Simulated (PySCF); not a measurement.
Species: C4H12AlAs.
Bonds: As1–Al2, Al2–C3, C3–C4, C4–C5, C5–C6, C3–C6. Hydrogens: H7, H8, H9 on As1; H10, H11 on Al2; H12 on C3; H13, H14 on C4; H15, H16 on C5; H17, H18 on C6.

A GFN2-xTB structure was refined with PySCF 2.14.0, PBE0-D3(BJ)/def2-SVP geometry optimisation, gas phase. Its GFN2-xTB values:

```json
{"coordinate": "As1–Al2", "GFN2-xTB": "2.616 Å"}
{"coordinate": "As1–H7", "GFN2-xTB": "1.487 Å"}
{"coordinate": "Al2–C3", "GFN2-xTB": "2.011 Å"}
{"coordinate": "Al2–H10", "GFN2-xTB": "1.565 Å"}
{"coordinate": "C3–C4", "GFN2-xTB": "1.553 Å"}
{"coordinate": "C3–H12", "GFN2-xTB": "1.096 Å"}
{"coordinate": "C4–C5", "GFN2-xTB": "1.532 Å"}
{"coordinate": "C4–H13", "GFN2-xTB": "1.100 Å"}
{"coordinate": "C4–H14", "GFN2-xTB": "1.089 Å"}
{"coordinate": "C5–H15", "GFN2-xTB": "1.090 Å"}
{"coordinate": "C5–H16", "GFN2-xTB": "1.098 Å"}
{"coordinate": "As1–Al2–C3", "GFN2-xTB": "98.9°"}
{"coordinate": "Al2–C3–C4", "GFN2-xTB": "112.2°"}
{"coordinate": "C3–C4–C5", "GFN2-xTB": "90.0°"}
{"coordinate": "C4–C3–C6", "GFN2-xTB": "89.1°"}
{"coordinate": "C4–C5–C6", "GFN2-xTB": "90.8°"}
{"coordinate": "As1–Al2–C3–C4", "GFN2-xTB": "-46°"}
{"coordinate": "Al2–C3–C6–C5", "GFN2-xTB": "-110°"}
{"coordinate": "C3–C4–C5–C6", "GFN2-xTB": "3°"}
{"coordinate": "C4–C5–C6–C3", "GFN2-xTB": "-3°"}
```

Question: How do these coordinates change at the PBE0-D3(BJ)/def2-SVP level?

Answer: 
| coordinate | PBE0-D3(BJ)/def2-SVP (Å or °) | change |
| --- | --- | --- |
| Al2–H10 | 1.605 | +0.040 |
| Al2–C3 | 1.982 | -0.029 |
| As1–H7 | 1.510 | +0.023 |
| As1–Al2 | 2.635 | +0.019 |
| C4–H14 | 1.102 | +0.013 |
| C5–H15 | 1.101 | +0.011 |
| C3–H12 | 1.106 | +0.010 |
| C4–C5 | 1.541 | +0.009 |
| C5–H16 | 1.104 | +0.006 |
| C4–H13 | 1.104 | +0.004 |
| C3–C4 | 1.552 | -0.001 |
| Al2–C3–C4 | 117.7 | +5.5 |
| As1–Al2–C3 | 101.0 | +2.1 |
| C4–C5–C6 | 89.3 | -1.5 |
| C3–C4–C5 | 89.0 | -1.0 |
| C4–C3–C6 | 88.5 | -0.6 |
| C3–C4–C5–C6 | 16 | +13 |
| C4–C5–C6–C3 | -16 | -13 |
| Al2–C3–C6–C5 | -105 | +5 |
| As1–Al2–C3–C4 | -50 | -4 |

The energy falls by 39.9 kJ/mol over 18 energy and gradient evaluations, the largest force component goes from 0.0239 to 4.1e-04 Eh/bohr, and the atoms move by 0.325 Å rms after alignment. The bond that changes most is Al2–H10 (ends: aluminium bonded to As, C and 2 H; Al–H hydrogen), which lengthens by 0.040 Å. Bonds longer at the end by more than 0.005 Å: 13 of 18; shorter: 1. Among the dihedrals that turn most is H7–As1–Al2–H10, from -146° to -178°. Rotational constants go from 2610, 1176, 952.6 to 2632, 1075, 888.7 MHz.

The run used 166 basis functions and 113 SCF cycles in all. The run took 4.4 min on one thread of an Arm Neoverse V1, no GPU, shared host.

Not checked by PBE0-D3(BJ)/def2-SVP frequencies. The numbers are those of one conformer.
